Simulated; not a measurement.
Ideal-gas functions of C2H3ClOSi (`OC1=C[SiH]1Cl`) at 400 K and 1 bar, from a frequency run at PBE0-D4/def2-TZVP.

Molar mass 106.58 g/mol, point group C1 (symmetry number 1), electronic degeneracy 1, moments of inertia 62.275, 296.851, 323.521 u Å². Harmonic wavenumbers (cm⁻¹, unscaled): 133, 226, 354, 405, 524, 541, 623, 677, 806, 826, 844, 1030, 1143, 1374, 1651, 2266, 3210, 3769.

Use S(trans) = R[1.5 ln M + 2.5 ln T − 1.1517]; rotational temperatures θ = 24.2544 K / I; S(rot) = R[ln(√π/σ · √(T³/θAθBθC)) + 1.5]; for each mode x = 1.438777 ν̃/T, S = R[x/(eˣ − 1) − ln(1 − e⁻ˣ)] and H = RT x/(eˣ − 1); 1 cm⁻¹ = 0.0119627 kJ/mol; R = 8.31446 J/(mol·K).

Problem. By hand: the entropy, in J/(mol·K).

Solution. Translation 173.2. Rotation: θ = 0.3895, 0.0817, 0.075 K, giving 117.1. Vibration, mode by mode: 14.52, 10.26, 6.85, 5.88, 4.18, 3.98, 3.15, 2.71, 1.88, 1.77, 1.68, 0.98, 0.71, 0.36, 0.15, 0.02, 0.00, 0.00, in all 59.1. Electronic 0.0. Sum 349.4 J/(mol·K).

Problem. By hand: H − E and G − E in kJ/mol, counted from the electronic energy.

Solution. Zero-point energy ½ × 20402 × 0.0119627 = 122.0; thermal vibration 14.1; translation, rotation and pV give 4 RT = 13.3. H − E = 149.4 kJ/mol, and G − E = 149.4 − 400 × 349.4/1000 = 9.6 kJ/mol.

Vibration gives 17 % of the entropy, 14.5 J/(mol·K) of it from the mode under 150 cm⁻¹: soft modes count most, and the harmonic formula is weakest for them. The sum counts one conformer and one mirror image; others add a mixing term.

Wall times of runs on this molecule (8 atoms): PBE0-D4/def2-TZVP relaxation, 35 s; PBE0-D4/def2-TZVP vibrational analysis, 3.2 min. They ran on 2 threads of Arm Neoverse V1. The hosts were shared, and the program was a development build.
